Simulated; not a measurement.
The numbers below are computed, except where a source is named.
Pa LII, 40 electrons, occupied as [Kr] 4d4 (the NIST ground configuration).

Level of theory: scalar-relativistic Kohn-Sham, r2SCAN, spin-polarised, spherical densities, finite nucleus; open shells are filled with parallel spins first (spin-orbit coupling, left out, can overturn this in heavy ions); meta-GGA in the generalised Kohn-Sham scheme; Fermi nuclear charge, rms radius 5.6995 fm (a radial shooting solver on a logarithmic mesh with Libxc functionals).

Energy parts (eV):
| part | energy |
|---|---|
| total | -688614.33 |
| kinetic | 813734.37 |
| electron-nucleus | -1629487.50 |
| Hartree | 136821.11 |
| exchange-correlation | -9682.31 |

Orbitals (lengths in bohr, moments of r in powers of bohr; r(max) is where P^2 peaks; r(90%) holds 90 % of the orbital's charge):
| orbital | occ. | eigenvalue (eV) | r(max) | r(90%) |
|---|---|---|---|---|
| 1s up | 1 | -115649.5 | 0.008288 | 0.0257 |
| 1s down | 1 | -115649.5 | 0.008288 | 0.0257 |
| 2s up | 1 | -23711.12 | 0.04911 | 0.0909 |
| 2s down | 1 | -23702.14 | 0.04910 | 0.0909 |
| 2p up | 3 | -20217.20 | 0.04183 | 0.0885 |
| 2p down | 3 | -20209.70 | 0.04182 | 0.0884 |
| 3s up | 1 | -7863.671 | 0.1382 | 0.218 |
| 3s down | 1 | -7861.416 | 0.1382 | 0.218 |
| 3p up | 3 | -6880.734 | 0.1403 | 0.227 |
| 3p down | 3 | -6877.741 | 0.1404 | 0.227 |
| 3d up | 5 | -6034.370 | 0.1145 | 0.212 |
| 3d down | 5 | -6027.867 | 0.1146 | 0.212 |
| 4s up | 1 | -3612.788 | 0.2953 | 0.425 |
| 4s down | 1 | -3592.344 | 0.2952 | 0.426 |
| 4p up | 3 | -3253.215 | 0.3096 | 0.449 |
| 4p down | 3 | -3233.177 | 0.3097 | 0.449 |
| 4d up | 4 | -2914.282 | 0.3044 | 0.454 |
| 4d down | 0 | -2893.944 | 0.3044 | 0.455 |

The highest occupied level is 4d up at -2914.3 eV. For comparison, the ionisation energy in NIST's Atomic Spectra Database is 2968 eV (theoretical). In exact Kohn-Sham theory the highest level is minus the ionisation energy, but local and semilocal functionals leave it too shallow, through self-interaction and a potential that decays too fast; potentials with the right tail come closer. The density falls to 0.001 e/bohr^3 at r = 0.86 bohr. The spin density at the nucleus is -84.3 e/bohr^3 (1s -7.7, 2s -193.5, 3s 65.5, 4s 51.3). Summed over all electrons, <r^2> = 1.785 bohr^2, which gives a Langevin (diamagnetic) susceptibility term of -1.41 x 10^-6 cm^3/mol. The electron density at the nucleus is 6.296e+06 e/bohr^3 (large components only).

Timing: the run behind this took 0.33 s of wall time on one thread (processor not recorded).
